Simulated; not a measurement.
Task: Bk, configuration [Rn] 5f9 7s2. Calculated with a radial shooting solver on a logarithmic mesh with Libxc functionals: Dirac Kohn-Sham, Slater X-alpha with alpha = 0.585, spin-unpolarised, spherical densities, finite nucleus; open shells are shared between the two j in proportion to 2j + 1; Fermi nuclear charge, rms radius 5.82 fm (estimated from 0.836 A^(1/3) + 0.57 fm). Some entries of the table are withheld. Estimate them.

orbital,occ.,eigenvalue (hartree),<r> (bohr),<r^2> (bohr^2)
1s1/2,2,-4830.957,0.01262,0.0002254
2s1/2,2,-920.0900,0.05210,0.003290
2p1/2,2,-890.0427,0.04182,0.002235
2p3/2,4,-707.1001,0.05275,0.003394
3s1/2,2,-235.8266,(1),0.02134
3p1/2,2,-221.8481,0.1273,0.01904
3p3/2,4,-179.1530,0.1469,0.02510
3d3/2,4,-156.9166,0.1262,(2)
3d5/2,6,-148.5271,0.1319,(3)
4s1/2,2,(4),0.2943,0.09797
4p1/2,2,-55.23333,0.2915,(5)
4p3/2,4,-43.81237,0.3297,(6)
4d3/2,4,-33.54866,0.3243,0.1212
4d5/2,6,-31.49156,0.3354,0.1294
4f5/2,6,-17.96792,0.3201,0.1194
4f7/2,8,-17.40972,0.3254,0.1233
5s1/2,2,-13.91737,0.6029,0.4067
5p1/2,2,-11.30357,0.6228,(7)
5p3/2,4,-8.41411,0.7039,(8)
5d3/2,4,-4.57727,0.7767,0.6857
5d5/2,6,-4.14865,0.8051,0.7368
6s1/2,2,-1.90775,1.337,2.002
6p1/2,2,-1.14500,1.500,2.539
6p3/2,4,-0.70468,1.787,3.621
7s1/2,2,-0.10857,4.132,19.61
5f5/2,3.85714,-0.07487,1.262,2.059
5f7/2,5.14286,-0.02340,1.339,2.409

Result: 
(1) 3s1/2 <r> (bohr): 0.1360
(2) 3d3/2 <r^2> (bohr^2): 0.01870
(3) 3d5/2 <r^2> (bohr^2): 0.02030
(4) 4s1/2 eigenvalue (hartree): -61.67647
(5) 4p1/2 <r^2> (bohr^2): 0.09694
(6) 4p3/2 <r^2> (bohr^2): 0.1235
(7) 5p1/2 <r^2> (bohr^2): 0.4360
(8) 5p3/2 <r^2> (bohr^2): 0.5566

Time and hardware: the calculation behind this took 0.26 s on one thread (processor not recorded).
